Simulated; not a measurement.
Computed order of ionisation of francium. At each step one electron was removed from each of the four highest sub-shells of the ion before, moves of one valence electron (up to charge 6) and the configuration listed by NIST were tried, and the lowest configuration was kept. Calculated with a radial shooting solver on a logarithmic mesh with Libxc functionals: scalar-relativistic Kohn-Sham, PBEsol, spin-polarised, spherical densities, finite nucleus; Fermi nuclear charge, rms radius of each element as measured or else 0.836 A^(1/3) + 0.57 fm. Open shells are filled with parallel spins first.

| species | lowest configuration found | NIST configuration | margin to the next tried (eV) | IE (eV) | NIST IE (eV) | kind |
|---|---|---|---|---|---|---|
| Fr | [Rn] 7s1 | same | 1.634 | 4.112 | 4.073 | exp. |
| Fr+ | [Rn] | same | 11.923 | 21.915 | 22 | semi-emp. |
| Fr2+ | [Hg] 6p5 | same | 17.147 | 31.184 | 34 | semi-emp. |
| Fr3+ | [Hg] 6p4 | same | 17.976 | 40.792 | 39 | theory |
| Fr4+ | [Hg] 6p3 | same | 18.896 | 53.889 | 50 | theory |
| Fr5+ | [Hg] 6p2 | same | 16.602 | 64.768 | 67 | theory |
| Fr6+ | [Hg] 6p1 | same | 18.166 | 75.777 | 80 | theory |
| Fr7+ | [Hg] | same | 20.041 | 109.11 | 106 | theory |
| Fr8+ | [Xe] 4f14 5d10 6s1 | same | 39.488 | 123.84 | 120 | theory |
| Fr9+ | [Xe] 4f14 5d10 | same | 40.934 | 181.91 | 179 | theory |
| Fr10+ | [Xe] 4f14 5d9 | same | 89.069 | 203.33 | 200 | theory |
| Fr11+ | [Xe] 4f14 5d8 | same | 90.367 | 225.20 | 222 | theory |
| Fr12+ | [Xe] 4f14 5d7 | same | 91.686 | 247.46 | 245 | theory |
| Fr13+ | [Xe] 4f14 5d6 | same | 93.031 | 270.04 | 269 | theory |

Reference values: NIST Atomic Spectra Database (exp. = measured, semi-emp. = semi-empirical, theory = theoretical value adopted there). Open shells are spherical and high-spin; term and fine-structure splittings are not resolved. Spin-orbit splitting is averaged out at the scalar-relativistic level. Tried without a valid solution: [Rn] 6d1.

Beside tabulated values, note that scalar-relativistic runs lack spin-orbit coupling.

Time and hardware: 15 timed runs behind this needed 0.25 to 3.2 s of wall time each (median 0.27 s), on one thread (processor not recorded).
